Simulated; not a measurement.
Calculated with an electronic-structure code (gas phase, PBE0-D4/def2-TZVP geometries, no zero-point term in ΔE). CCSD(T)/CBS is the MP2 limit (def2-TZVPP, def2-QZVPP) plus CCSD(T) − MP2 in def2-TZVPP, frozen cores. This one scheme is used for every species. Functionals use def2-TZVPP. One conformer a species, not always the lowest. Close contacts that the SMILES don't draw, and that count in the energies: Al···Cl 2.52 Å in `C[SiH](Cl)[SiH2][AlH2]`.

`C[SiH](Cl)[SiH2][AlH2]` + PH₃ → `[AlH2][SiH2]P` + `C[SiH2]Cl`  (cleavage of the Si–Si bond)

```json
{"level": "PBE0-D4", "ΔE (eV)": "0.21"}
{"level": "ωB97X-V", "ΔE (eV)": "0.14"}
{"level": "MP2/def2-TZVPP", "ΔE (eV)": "0.12"}
{"level": "CCSD(T)/def2-TZVPP", "ΔE (eV)": "0.14"}
{"level": "MP2/def2-QZVPP", "ΔE (eV)": "0.11"}
{"level": "HF/CBS(def2)", "ΔE (eV)": "-0.20"}
{"level": "MP2/CBS(def2)", "ΔE (eV)": "0.11"}
{"level": "CCSD/CBS(def2)", "ΔE (eV)": "0.07"}
```

Q: What does CCSD(T)/CBS give? (Estimate.)

A: Computed: +0.13 eV. The listed levels differ from it by 0.08, 0.01, -0.01, 0.01, -0.02, -0.33, -0.02, -0.06 eV.

Largest T1 diagnostic among the species: 0.014.

The D4 term adds +0.12 eV with B3LYP and +0.07 eV with PBE0; it sums over pairs of atoms, weighted by their polarisabilities, and B3LYP, whose exchange is more repulsive, gets the larger term. In def2-TZVPP, CCSD(T) changes the Hartree–Fock value by +0.33 eV (the triples alone add +0.05 eV) and MP2 changes it by +0.31 eV.

B3LYP here is the variant with VWN-RPA as its local correlation; programs differ in this.

CCSD(T)/CBS has its own doubt, a few kJ/mol and more with outer-core shells, so smaller differences from it don't rank the levels.

Wall times of runs on species here (4 to 13 atoms): PBE0-D4/def2-TZVPP single point (4 runs), 0.65 to 4 s each on 2 to 4 threads; CCSD(T)/def2-QZVPP single point, 10 s on 2 threads; MP2/def2-QZVPP single point (3 runs), 13 to 26 s each on 2 to 4 threads; PBE0-D4/def2-TZVP vibrational analysis (3 runs), 8.5 to 74 s each on 2 threads. They ran on Intel Xeon Platinum 8488C or Intel Xeon Platinum 8581C (where recorded). Some hosts were shared, so the times are rough. The program was a development build.
